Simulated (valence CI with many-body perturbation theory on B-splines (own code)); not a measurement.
The numbers below are computed, except where a source is named.
**Energy levels of Cn¹⁰⁵⁺**

Method: valence CI with perturbative core correlation (CI+MBPT): five valence electrons over a frozen Dirac-Fock core [He], radial functions for each j: 11 s, 11 p, 10 d, 8 f, 5 g, 2 h, with the one-electron correlation potential Σ1, the two-electron term Σ2, the three-electron term Σ3, Breit, model QED; selected CI, second order for the rest, scaled by the run's own slope (own B-spline code, finite nucleus).

The last digits are not significant, and no measured levels were compared; by estimate large intervals hold to a few tenths of a per cent, small ones and those within an open d or f shell to about a per cent. Among the levels kept, up to 5000 cm⁻¹ of a level comes from second order outside the variational space, and about a tenth of that is noise between levels of different J, which matters for small intervals. The start configuration was taken from a lighter ion of the sequence.

Levels 91 to 109 of 109, with energies above the lowest level, (2s^2 2p1/2^2 2p3/2) J=3/2. "Leading %" is the weight of the configuration and term that name the level; weights of strongly mixed levels are sums over their largest components and can fall short, so below about 35 % the name and the second component can differ from the true leading terms, or belong to a minority configuration. In the jj column 3d3/2^4 stands for four electrons in 3d with j = 3/2.

| No. | Configuration | Term | J | E (eV) | Leading % | Leading jj | Second component |
| --- | --- | --- | --- | --- | --- | --- | --- |
| 91 | 2s2p³3d | ²D° | 3/2 | 35067 | 31 | 2s 2p1/2^2 2p3/2 3d5/2 (100 %) | 19 % 2s2p³3d ⁴D° |
| 92 | 2p⁵ | ²P° | 1/2 | 35081 | 100 | 2p1/2 2p3/2^4 (100 %) |  |
| 93 | 2s2p³3d | ²P° | 1/2 | 35099 | 51 | 2s 2p1/2^2 2p3/2 3d5/2 (100 %) | 22 % 2s2p³3d ⁴D° |
| 94 | 2s2p³3d | ²F° | 7/2 | 35193 | 37 | 2s 2p1/2^2 2p3/2 3d5/2 (100 %) | 22 % 2s2p³3d ⁴D° |
| 95 | 2s2p³3d | ²D° | 5/2 | 35217 | 42 | 2s 2p1/2^2 2p3/2 3d5/2 (100 %) | 11 % 2s2p³3d ⁴D° |
| 96 | 2s2p³3d | ²P° | 3/2 | 35225 | 34 | 2s 2p1/2^2 2p3/2 3d5/2 (100 %) | 17 % 2s2p³3d ²D° |
| 97 | 2s²2p²6s | ⁴P | 1/2 | 35760 | 45 | 2s^2 2p1/2^2 6s (100 %) | 33 % 2s²2p²6s ²S |
| 98 | 2s²2p²6p | ²P° | 1/2 | 35780 | 48 | 2s^2 2p1/2^2 6p1/2 (100 %) | 37 % 2s²2p²6p ⁴D° |
| 99 | 2s²2p²6p | ²P° | 3/2 | 36164 | 37 | 2s^2 2p1/2^2 6p3/2 (100 %) | 19 % 2s²2p²6p ⁴D° |
| 100 | 2s²2p²6d | ²D | 3/2 | 36178 | 44 | 2s^2 2p1/2^2 6d3/2 (100 %) | 31 % 2s²2p²6d ⁴F |
| 101 | 2s²2p²6d | ²D | 5/2 | 36263 | 38 | 2s^2 2p1/2^2 6d5/2 (100 %) | 17 % 2s²2p²6d ⁴D |
| 102 | 2s²2p²6f | ²F° | 5/2 | 36269 | 43 | 2s^2 2p1/2^2 6f5/2 (100 %) | 29 % 2s²2p²6f ⁴G° |
| 103 | 2s²2p²6f | ²F° | 7/2 | 36307 | 39 | 2s^2 2p1/2^2 6f7/2 (100 %) | 17 % 2s²2p²6f ²G° |
| 104 | 2s²2p²6g | ²G | 7/2 | 36308 | 42 | 2s^2 2p1/2^2 6g7/2 (100 %) | 27 % 2s²2p²6g ⁴H |
| 105 | 2s²2p²6g | ²G | 9/2 | 36330 | 39 | 2s^2 2p1/2^2 6g9/2 (100 %) | 17 % 2s²2p²6g ⁴F |
| 106 | 2s²2p²6h | ²H° | 9/2 | 36330 | 42 | 2s^2 2p1/2^2 6h9/2 (100 %) | 26 % 2s²2p²6h ⁴I° |
| 107 | 2s²2p²6h | ²H° | 11/2 | 36344 | 39 | 2s^2 2p1/2^2 6h11/2 (100 %) | 18 % 2s²2p²6h ⁴G° |
| 108 | 2s²2p²7s | ⁴P | 1/2 | 37109 | 45 | 2s^2 2p1/2^2 7s (100 %) | 33 % 2s²2p²7s ²S |
| 109 | 2s²2p²7p | ²P° | 1/2 | 37121 | 48 | 2s^2 2p1/2^2 7p1/2 (100 %) | 37 % 2s²2p²7p ⁴D° |

Cost: the calculation behind this took 44 s of wall time on one thread of AMD EPYC 9R45 (Zen 5). The host was shared, so the time is rough.
